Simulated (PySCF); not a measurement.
Species: C₃H₉ClOSi.
Cartesian coordinates in Å at the GFN2-xTB level; atoms count from 1:
```xyz
15
C3H9ClOSi angstrom
C     -1.4305    0.8758   -1.0049
C     -0.4797   -0.1636   -0.4221
C     -0.9775   -0.6991    0.9159
O      0.7772    0.4460   -0.2426
Si     2.2678   -0.1111   -0.4777
Cl     3.3963    1.4473    0.0485
H     -2.4013    0.4296   -1.2010
H     -1.0249    1.2671   -1.9344
H     -1.5482    1.6985   -0.3045
H     -0.3733   -0.9985   -1.1284
H     -0.2715   -1.4245    1.3130
H     -1.0722    0.1186    1.6260
H     -1.9453   -1.1770    0.7915
H      2.4972   -0.4450   -1.8819
H      2.5814   -1.2561    0.3751
```

Computed at PBE0/pcSseg-1 (PySCF, non-relativistic), with Q(17O) = −0.0256 b, Q(35Cl) = −0.0817 b: O4, 17O (I = 5/2): χzz = -10.09 MHz, η = 0.374; Cl6, 35Cl (I = 3/2): χzz = -39.04 MHz, η = 0.051.

Problem. Find the zero-field quadrupole resonance frequencies of 17O at O4.

Solution. From the eigenvalues of H = χ/[4I(2I − 1)] × [3Iz² − I(I + 1) + η(Ix² − Iy²)], steps between neighbouring levels, labelled as for η = 0: ±1/2↔±3/2 1.729 MHz, ±3/2↔±5/2 2.950 MHz (silyl ether oxygen).

Problem. Where would the pure quadrupole (NQR) lines of 35Cl at Cl6 fall for the rigid, isolated species?

Solution. From ν = (|χ|/2)√(1 + η²/3): ν = 19.53 MHz (silicon-bound chlorine). For 37Cl the ratio of quadrupole moments, 0.7881, gives 15.39 MHz.

Problem. Apply the simplest Townes–Dailey estimate (no s hybridisation, no π bonding), ionic character = 1 − χzz/χ0, where χ0 is the coupling for one missing p electron along the bond: −109.74 MHz for 35Cl.

Solution. Cl6 on Si5: 1 − (-39.04)/(-109.74) = 0.64. In this model a purely covalent bond gives χ0 and a free halide ion gives zero; s hybridisation or π bonding, where present, is counted here as ionic character.

In a crystal, neighbours and librations shift these lines. GFN2-xTB bond lengths can be off by several hundredths of an ångström, more for odd bonds, and the gradients follow them. A larger basis could move these couplings by a tenth or more.

The run behind these numbers computed NMR shieldings as well. Cost: about 50 s of CPU time on one thread (with the writing of density and orbital grids); the machine was shared, so the figure is rough.

One conformer stands for the species.
